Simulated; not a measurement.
Results of a calculation; reference values are marked as such.
Pr V, 55 electrons, occupied as [Xe] 4f1.

Level of theory: Dirac Kohn-Sham, exchange-only PBE, spin-unpolarised, spherical densities, finite nucleus; open shells are shared between the two j in proportion to 2j + 1; Fermi nuclear charge, rms radius 4.8919 fm (a radial shooting solver on a logarithmic mesh with Libxc functionals).

Energy parts (eV):
| part | energy |
|---|---|
| total | -251330.63 |
| kinetic | 270407.94 |
| electron-nucleus | -610683.74 |
| Hartree | 94708.17 |
| exchange | -5763.00 |

Orbitals (lengths in bohr, moments of r in powers of bohr):
orbital	occ.	eigenvalue (eV)	<1/r>
1s1/2	2	-41824.40	64.69
2s1/2	2	-6767.860	15.28
2p1/2	2	-6399.195	15.26
2p3/2	4	-5917.023	13.77
3s1/2	2	-1500.999	5.524
3p1/2	2	-1344.183	5.438
3p3/2	4	-1248.702	5.065
3d3/2	4	-974.9174	4.933
3d5/2	6	-954.3508	4.838
4s1/2	2	-338.1663	2.303
4p1/2	2	-279.2922	2.200
4p3/2	4	-258.4079	2.078
4d3/2	4	-161.4877	1.866
4d5/2	6	-157.7674	1.836
4f5/2	0.428571	-47.3095	1.365
4f7/2	0.571429	-46.8591	1.355
5s1/2	2	-79.5134	0.9340
5p1/2	2	-62.4039	0.8420
5p3/2	4	-58.9254	0.8010

The highest occupied level is 4f7/2 at -46.859 eV. The density falls to 0.001 e/bohr^3 at r = 3.29 bohr. Summed over all electrons, <r^2> = 34.49 bohr^2, which gives a Langevin (diamagnetic) susceptibility term of -27.3 x 10^-6 cm^3/mol. For comparison, the ionisation energy in NIST's Atomic Spectra Database is 57.53 eV (semi-empirical). In exact Kohn-Sham theory the highest level is minus the ionisation energy, but local and semilocal functionals leave it too shallow, through self-interaction and a potential that decays too fast; potentials with the right tail come closer. The electron density at the nucleus is 4.17e+05 e/bohr^3.

Run on one thread of a shared host, so times are rough (Arm Neoverse N1): 0.18 s of CPU time, 0.18 s wall, 14 iterations on 2189 mesh points.

Beside tabulated values, note that spin-unpolarised runs miss the spin-polarisation part of the exchange energy of open shells.
